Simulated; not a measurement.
Results at the PBE0-D4/def2-TZVP geometry: LUMO energy (PBE0/def2-TZVPP) -1.02 eV; size of the dipole moment (PBE/def2-TZVPP) 2.88 D; LUMO energy (ωB97M-V/def2-TZVPP) 1.03 eV.

Each molecule was computed in one conformer, which needn't be the lowest.

(1) Which molecule gave them?
A. `[CH3][Hf]([OH])([OH])[Br]`
B. `CC(C)[O][Hf]([OH])([OH])[F]`
C. `C[N](C)[Hf]([Cl])([Cl])[CH2][Si](C)(C)C`
D. `[CH3][Hf]([OH])([OH])[OH]`

## Answers

(1) C. The others give `CC(C)[O][Hf]([OH])([OH])[F]`: -0.04, 3.04, 1.09; `[CH3][Hf]([OH])([OH])[Br]`: -0.49, 3.45, 0.97; `[CH3][Hf]([OH])([OH])[OH]`: 0.04, 2.25, 1.09.

Wall-clock times of runs on species here: PBE0-D4/def2-TZVP vibrational analysis (2 runs), 1.9 to 2 min each. They ran on 2 to 4 threads of AMD EPYC 7R13 or Intel Xeon Platinum 8488C, plus one NVIDIA H100 GPU for one of the runs. Shared hosts and GPUs; development build.
